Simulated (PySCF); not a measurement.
Input of a run (PBE0-D3(BJ)/def2-SVP geometry optimisation, gas phase, def2 core potentials past Kr (PySCF 2.14.0)), started from GFN2-xTB:
```
{"job": {"xc": "PBE0", "basis": "def2-SVP", "d3": "d3bj", "grid": 1, "maxiter": 30, "shake": 0.03, "kind": "geom"}, "charge": -1, "multiplicity": 1}
Pt     0.068480    -0.076360    -0.740500
C     -0.036280    -0.012300     1.597680
H     -1.093900     0.046290     1.980980
H      0.625310     0.856550     2.013770
H      0.427460    -0.918690     1.992520
C      1.895950     0.021540    -1.060910
O      3.090020     0.004340    -1.212250
C     -0.899070     1.657450    -1.085270
O     -1.529310     2.654730    -1.174530
C     -0.934130    -1.656960    -1.051230
O     -1.516470    -2.662090    -1.229370
```

Output (energies in Eh, forces in Eh/bohr):
```
step   0  E = -498.60484254  max force = 0.094336
step   1  E = -498.61828379  max force = 0.010752
step   2  E = -498.61907029  max force = 0.004825
step   3  E = -498.61935213  max force = 0.003712
step   4  E = -498.61939462  max force = 0.000766
step   5  E = -498.61941164  max force = 0.001035
step   6  E = -498.61942001  max force = 0.000477
step   7  E = -498.61942278  max force = 0.000359
optimisation converged
```

Problem. Summarise the run.

Solution. The energy falls by 38.3 kJ/mol over 8 energy and gradient evaluations, the largest force component goes from 0.0943 to 3.6e-04 Eh/bohr, and the atoms move by 0.070 Å rms after alignment. The bond that changes most is Pt1–C2 (ends: platinum bonded to 4 C; carbon bonded to Pt and 3 H), which shortens by 0.119 Å. Bonds longer at the end by more than 0.005 Å: 3 of 10; shorter: 7. Among the angles that change most is C6–Pt1–C10, from 122.4° to 117.2°. The energy never rose by more than 1e-6 Eh on the way. The first step brought 92 % of the lowering.

Problem. What are the final bond lengths?

Solution. Pt1–C2 2.223 Å, Pt1–C6 1.925 Å, Pt1–C8 1.922 Å, Pt1–C10 1.923 Å, C2–H3 1.101 Å, C2–H4 1.101 Å, C2–H5 1.101 Å, C6–O7 1.159 Å, C8–O9 1.159 Å, C10–O11 1.159 Å. Numbering counts from 1 in the input's order; the species is [PtMe(CO)3]- (`[CH3][Pt-](<-[C-]#[O+])(<-[C-]#[O+])<-[C-]#[O+]`).

The run used 145 basis functions and 67 SCF cycles in all. Time: 1.7 min wall; peak memory 0.55 GiB. Hardware: Intel Xeon Platinum 8488C, one thread (shared host).

No PBE0-D3(BJ)/def2-SVP frequencies stand behind this structure, so it isn't proved a minimum. The geometry's basis has no diffuse functions, a weakness for an anion.
